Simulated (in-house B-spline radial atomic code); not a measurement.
Orbital energies and mean radii along the 6-electron series, configuration [He] 2s2 2p2. The effective charge is n√(-2ε), a non-relativistic measure. Computed with a B-spline radial code for spherical atoms: Dirac-Hartree-Fock, average of the configuration, finite nuclei.

For ions that NIST doesn't list, the configuration is carried over from the isoelectronic series.

| ion | Z | energy of 1s1/2 (Eh) | mean radius of 1s1/2 (bohr) | energy of 2p1/2 (Eh) | mean radius of 2p1/2 (bohr) | energy of 2s1/2 (Eh) | mean radius of 2s1/2 (bohr) | energy of 2p3/2 (Eh) | mean radius of 2p3/2 (bohr) | effective charge of 1s1/2 |
| --- | --- | --- | --- | --- | --- | --- | --- | --- | --- | --- |
| Fl108+ | 114 | -8036.27 | 0.0094499 | -2046.89 | 0.029112 | -2063.51 | 0.037936 | -1578.74 | 0.04199 | 126.78 |
| Mc109+ | 115 | ? | ? | ? | ? | ? | ? | ? | ? | ? |
| Lv110+ | 116 | -8428.5 | 0.0091175 | -2157.64 | 0.027883 | -2172.78 | 0.0366 | -1639.06 | 0.041139 | 129.83 |
| Ts111+ | 117 | ? | ? | ? | ? | ? | ? | ? | ? | ? |
| Og112+ | 118 | -8840.34 | 0.00879 | -2275.48 | 0.026666 | -2288.35 | 0.035287 | -1700.65 | 0.040316 | 132.97 |

Problem. Fill in the row of Mc109+.

Solution. energy of 1s1/2 (Eh): -8230.19; mean radius of 1s1/2 (bohr): 0.0092828; energy of 2p1/2 (Eh): -2101.43; mean radius of 2p1/2 (bohr): 0.028496; energy of 2s1/2 (Eh): -2117.43; mean radius of 2s1/2 (bohr): 0.037264; energy of 2p3/2 (Eh): -1608.74; mean radius of 2p3/2 (bohr): 0.041561; effective charge of 1s1/2: 128.3.

Problem. Fill in the row of Ts111+.

Solution. energy of 1s1/2 (Eh): -8631.88; mean radius of 1s1/2 (bohr): 0.0089531; energy of 2p1/2 (Eh): -2215.62; mean radius of 2p1/2 (bohr): 0.027273; energy of 2s1/2 (Eh): -2229.75; mean radius of 2s1/2 (bohr): 0.035941; energy of 2p3/2 (Eh): -1669.69; mean radius of 2p3/2 (bohr): 0.040724; effective charge of 1s1/2: 131.39.

Problem. How does the screening of 1s1/2 change?

Solution. Z less the effective charge goes from -12.78 at Z = 114 to -14.97 at Z = 118.

Run times: 5 timed runs behind this took 0.21 to 0.56 s of wall time each (median 0.32 s), on one thread (processor not recorded).
